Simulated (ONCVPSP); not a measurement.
# Np (Z = 93): one change to an ONCV potential, before and after

ONCVPSP 4.0.1 input, shortened (lines: element, Z, core and valence counts, functional; n l f; lmax; l rc ep ncon nbas qcut; lloc lpopt rc5 dvloc0; l nproj debl; icmod fcfact rcfact), PBE, scalar-relativistic:

```
  Np 93.00   13    5        4      upf
    1    0    2.00
    2    0    2.00
    2    1    6.00
    3    0    2.00
    3    1    6.00
    3    2   10.00
    4    0    2.00
    4    1    6.00
    4    2   10.00
    4    3   14.00
    5    0    2.00
    5    1    6.00
    5    2   10.00
    5    3    4.00
    6    0    2.00
    6    1    6.00
    6    2    1.00
    7    0    1.50
    3
    0    2.75    0.00    4    8    4.20
    1    1.95    0.00    4    7    3.60
    2    2.95    0.00    4    8    2.90
    3    1.30    0.00    4    9    7.80
    4    1    1.15    0.00
    0    2    2.40
    1    2    2.30
    2    1    0.40
    3    2    1.70
    2    0.70    0.85
```

Change: local potential polynomial inside 1.25 bohr (lpopt 5, dvloc0 6 Ha).

Cutoffs: the cutoffs (Ha) at which the residual kinetic energy of the hardest occupied pseudo-wave falls to 1 and 0.1 mHa per electron; they do not see the model core or the augmentation charge, which bear on the density cutoff. Errors are all-electron minus pseudo energies relative to the spin-unpolarised reference configuration.

**Question.** Predict the effect on cutoff, ghosts and configuration errors.

**Answer.** The potential gets neither clearly harder nor softer (192 Ha and 219 Ha → 192 Ha and 219 Ha); both files keep a bound ghost (s); the lowest positive-energy flag moves from d at 20.5 eV to p at 118.6 eV; the errors of the 4 common tests hardly move.

```csv
quantity,base,changed
"cutoff, loose",192 Ha,192 Ha
"cutoff, tight",219 Ha,219 Ha
bound ghosts,s,s
GHOST(+) flags under 300 eV,"d at 20.5 eV, p at 61.0 eV",p at 118.6 eV
"error for 5f4 6s2 6p6 6d1 7s2, meV [ΔE -2.77 eV]",+1.5,+1.5
"error for 5f4 6s2 6p6 6d1 7s1, meV [ΔE 4.05 eV]",-2.6,-2.5
"error for 5f4 6s2 6p6 6d1 7s0, meV [ΔE 16.31 eV]",-13,-12
"error for 5f5 6s2 6p6 6d0 7s2, meV [ΔE -3.75 eV]",-91,-87
s: phases at 2.79 bohr within 0.05 rad from the reference energy up to (Ha; the scan ends near 5),2.5,2.9
p: phases at 1.97 bohr within 0.05 rad from the reference energy up to (Ha; the scan ends near 5),2.2,3.1
d: phases at 3.00 bohr within 0.05 rad from the reference energy up to (Ha; the scan ends near 5),0.5,0.9
f: phases at 1.32 bohr within 0.05 rad from the reference energy up to (Ha; the scan ends near 5),to the end of the scan,to the end of the scan
"rms error of d²Exc/dni dnj with the model core, mHa",1.57,1.57
```

 A true bound ghost makes a file unfit for plane-wave use even where its test errors are small: the radial tests pick states by their node count and pass the ghost by.

The phases are scanned on a grid, which can step over a narrow ghost, so a range of agreement may be shorter than given.

Timing: of two timed runs behind this, the shorter needed 6.8 s of wall time and the longer 7 s, on one thread (processor not recorded).
